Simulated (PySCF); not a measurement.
Isomers of C4H10F2SSi, mass 156.024 u with the commonest isotopes. Method used: PBE0/pcSseg-1 in PySCF (dipole) on a GFN2-xTB geometry, gas phase. One conformer each, none proved a minimum here; rigid rotors.

**Question.** Order these by out-of-plane moment Σ m c² = (Ia + Ib − Ic)/2, smallest first.
A. `[CH3:1][CH2:2][S:3][SiH2:4][CH2:5][CH:6]([F:7])[F:8]` with C1–C2–S3–Si4 -73°, C2–S3–Si4–C5 -169°, S3–Si4–C5–C6 -169°, Si4–C5–C6–F7 -53°
B. `[CH3:1][C:2]([CH3:3])([CH2:4][SH:5])[SiH:6]([F:7])[F:8]` with C1–C2–C4–S5 57°, C2–C4–S5–H 68°, C1–C2–Si6–F7 -46°
C. `[CH3:1][CH2:2][S:3][CH2:4][SiH2:5][CH:6]([F:7])[F:8]` with C1–C2–S3–C4 72°, C2–S3–C4–Si5 173°, S3–C4–Si5–C6 180°, C4–Si5–C6–F7 59°
D. `[CH3:1][SiH2:2][S:3][C@H:4]([CH3:5])[CH:6]([F:7])[F:8]` with C1–Si2–S3–C4 69°, Si2–S3–C4–C5 -142°, S3–C4–C6–F7 -66°
E. `[CH3:1][SiH2:2][S:3][CH2:4][CH2:5][CH:6]([F:7])[F:8]` with C1–Si2–S3–C4 -178°, Si2–S3–C4–C5 175°, S3–C4–C5–C6 -66°, C4–C5–C6–F7 -65°

**Answer.** A (28.51 u·Å²), C (60.66 u·Å²), E (68.75 u·Å²), D (85.19 u·Å²), B (111.24 u·Å²).

**Question.** Order these by rotational constant C, largest first.
A. `[CH3:1][SiH2:2][S:3][CH2:4][CH2:5][CH:6]([F:7])[F:8]` with C1–Si2–S3–C4 -178°, Si2–S3–C4–C5 175°, S3–C4–C5–C6 -66°, C4–C5–C6–F7 -65°
B. `[CH3:1][CH2:2][S:3][CH2:4][SiH2:5][CH:6]([F:7])[F:8]` with C1–C2–S3–C4 72°, C2–S3–C4–Si5 173°, S3–C4–Si5–C6 180°, C4–Si5–C6–F7 59°
C. `[CH3:1][C:2]([CH3:3])([CH2:4][SH:5])[SiH:6]([F:7])[F:8]` with C1–C2–C4–S5 57°, C2–C4–S5–H 68°, C1–C2–Si6–F7 -46°
D. `[CH3:1][SiH2:2][S:3][C@H:4]([CH3:5])[CH:6]([F:7])[F:8]` with C1–Si2–S3–C4 69°, Si2–S3–C4–C5 -142°, S3–C4–C6–F7 -66°
E. `[CH3:1][CH2:2][S:3][SiH2:4][CH2:5][CH:6]([F:7])[F:8]` with C1–C2–S3–Si4 -73°, C2–S3–Si4–C5 -169°, S3–Si4–C5–C6 -169°, Si4–C5–C6–F7 -53°

**Answer.** C (956.5 MHz), D (736.3 MHz), B (517.7 MHz), A (504.3 MHz), E (475.9 MHz).

**Question.** Order these by dipole moment, smallest first.
A. `[CH3:1][C:2]([CH3:3])([CH2:4][SH:5])[SiH:6]([F:7])[F:8]` with C1–C2–C4–S5 57°, C2–C4–S5–H 68°, C1–C2–Si6–F7 -46°
B. `[CH3:1][CH2:2][S:3][SiH2:4][CH2:5][CH:6]([F:7])[F:8]` with C1–C2–S3–Si4 -73°, C2–S3–Si4–C5 -169°, S3–Si4–C5–C6 -169°, Si4–C5–C6–F7 -53°
C. `[CH3:1][SiH2:2][S:3][C@H:4]([CH3:5])[CH:6]([F:7])[F:8]` with C1–Si2–S3–C4 69°, Si2–S3–C4–C5 -142°, S3–C4–C6–F7 -66°
D. `[CH3:1][SiH2:2][S:3][CH2:4][CH2:5][CH:6]([F:7])[F:8]` with C1–Si2–S3–C4 -178°, Si2–S3–C4–C5 175°, S3–C4–C5–C6 -66°, C4–C5–C6–F7 -65°
E. `[CH3:1][CH2:2][S:3][CH2:4][SiH2:5][CH:6]([F:7])[F:8]` with C1–C2–S3–C4 72°, C2–S3–C4–Si5 173°, S3–C4–Si5–C6 180°, C4–Si5–C6–F7 59°

**Answer.** E (0.69 D), C (1.97 D), B (2.44 D), D (3.01 D), A (3.14 D).

| SMILES | point group | Ia (u·Å²) | Ib (u·Å²) | Ic (u·Å²) | κ | μa (D) | μb (D) | μc (D) |
| --- | --- | --- | --- | --- | --- | --- | --- | --- |
| CCS[SiH2]CC(F)F | C1 | 128.30 | 990.61 | 1061.88 | -0.98 | 2.17 | 0.83 | 0.75 |
| C[SiH2]SCCC(F)F | C1 | 140.07 | 999.56 | 1002.12 | -1.00 | 2.75 | 0.25 | 1.20 |
| CCSC[SiH2]C(F)F | C1 | 194.11 | 903.43 | 976.21 | -0.96 | 0.67 | 0.14 | 0.10 |
| CC(C)(CS)[SiH](F)F | C1 | 335.91 | 414.93 | 528.37 | -0.05 | 0.68 | 3.06 | 0.09 |
| C[SiH2]S[C@H](C)C(F)F | C1 | 244.28 | 612.48 | 686.38 | -0.87 | 1.23 | 1.09 | 1.09 |

Run times: 5 timed runs behind this (PBE0/pcSseg-1 NMR shielding; inputs of 18 atoms) needed 34 to 55 s of wall time each (median 44 s), on one thread of Arm Neoverse N1 or Arm Neoverse V1. The hosts were shared, so the times are rough.
